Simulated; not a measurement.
Basis sets compared for MoMe6 (C6H18Mo). Charge 0, multiplicity 1. Geometry r2SCAN-D4/def2-SVP. The program on 4 threads of Arm Neoverse V2 on a shared host; times are rough, and most runs start from earlier orbitals.

```xyz
25

Mo   -0.0724   -0.2048   -0.0627
C     0.8036    1.5170   -1.0843
H     1.1256    2.3590   -0.4595
H     0.0028    1.8592   -1.7645
H     1.6536    1.1697   -1.6952
C     0.1296   -0.8433   -2.0686
H    -0.2785   -0.1965   -2.8585
H    -0.4422   -1.7929   -2.0517
H     1.1822   -1.0781   -2.3003
C    -0.9702    1.5396    0.8992
H    -0.3406    2.4312    1.0077
H    -1.2501    1.1724    1.9032
H    -1.8928    1.8075    0.3576
C    -2.1118   -0.7231    0.1469
H    -2.7181   -0.2054   -0.6158
H    -2.5842   -0.5953    1.1312
H    -2.0886   -1.8028   -0.1033
C     1.4634    0.5445    1.2997
H     1.3343    0.0588    2.2815
H     1.5236    1.6311    1.4372
H     2.4089    0.1850    0.8550
C     0.7174   -1.9491    0.8345
H     1.8088   -2.0803    0.8441
H     0.2656   -2.7421    0.2054
H     0.3301   -2.0611    1.8615
```

In the def2 sets Mo takes a core potential; there is no spin–orbit coupling.

Binding counts from free atoms (Mo septet, C triplet, H doublet) in the same basis, without a counterpoise term.

| level | functions | energy (Eh) | HOMO (eV) | LUMO (eV) | binding per atom (eV) | wall time |
| --- | --- | --- | --- | --- | --- | --- |
| PBE-D4/def2-SVP | 205 | -307.0802 | -5.72 | -2.92 | 3.81 | 3 s |
| PBE-D4/def2-TZVP (with forces) | 334 | -307.3750 | -5.82 | -3.05 | 3.79 | 6.5 s |
| PBE0-D4/def2-SVP | 205 | -307.0728 | -6.92 | -2.06 | 3.72 | 4.3 s |
| PBE0-D4/def2-TZVP | 334 | -307.3587 | -6.96 | -2.14 | 3.70 | 8.5 s |
| CAM-B3LYP-D4/def2-TZVP | 334 | -307.4663 | -8.30 | -1.06 | 3.72 | 10 s |

(1) Estimate the rows for PBE-D4/def2-TZVPD, PBE0-D4/def2-TZVPD, CAM-B3LYP-D4/def2-TZVPD.

## Answers

(1) 
```csv
level,functions,energy (Eh),HOMO (eV),LUMO (eV),binding per atom (eV),wall time
PBE-D4/def2-TZVPD,424,-307.3764,-5.83,-3.06,3.79,9 s
PBE0-D4/def2-TZVPD,424,-307.3599,-6.96,-2.15,3.71,12 s
CAM-B3LYP-D4/def2-TZVPD,424,-307.4677,-8.29,-1.07,3.72,18 s
```
